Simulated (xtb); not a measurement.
C$_{4}$H$_{5}$Si, charge +1, singlet, at a GFN2-xTB geometry (a state made from the parent by changing its charge). Base run: GFN2-xTB (xtb).

xtb was given this input:
```
$ xtb mol.xyz --gfn 2 --chrg 1 --json

# file mol.xyz
10

C      0.21717987    -0.91449073    -0.59601318
C     -0.92228953    -1.40677613    -0.29209703
C     -1.35098049     0.04650264    -0.27540255
C     -0.59871483     1.03462980     0.25880565
Si     1.21657692     0.45676044     0.37111986
H     -1.56751775    -2.25784208    -0.31477728
H     -2.30619325     0.20480184    -0.76405178
H     -0.96352149     2.05258159     0.23580787
H      2.06567927     1.22453648    -0.52124723
H      1.66830616    -0.17791733     1.59683304
```

The base run was repeated with changes; each row names its change, and settings that it needs were set with it.

```tsv
change	ΔE vs base (mEh)	HOMO-LUMO gap (eV)	G_solv (kcal/mol)	SCF cycles
base	0.000	2.92	-	14
acc = 1000	0.002	2.92	-	9
etemp = 10000	…	…	-	15
etemp = 1000	0.000	2.92	-	14
alpb = ether	…	2.91	…	14
gbsa = methanol	-79.386	2.91	-49.96	15
acc = 30	0.001	2.92	-	10
alpb = toluene	-63.805	2.91	-40.08	14
```

Question: Complete the blanks.

Answer: 
- etemp = 10000, ΔE vs base (mEh): -43.599
- etemp = 10000, HOMO-LUMO gap (eV): 3.06
- alpb = ether, ΔE vs base (mEh): -69.177
- alpb = ether, G_solv (kcal/mol): -43.62

ALPB and GBSA are two models with their own fitted parameters for each solvent, which aren't always the measured dielectric constant.
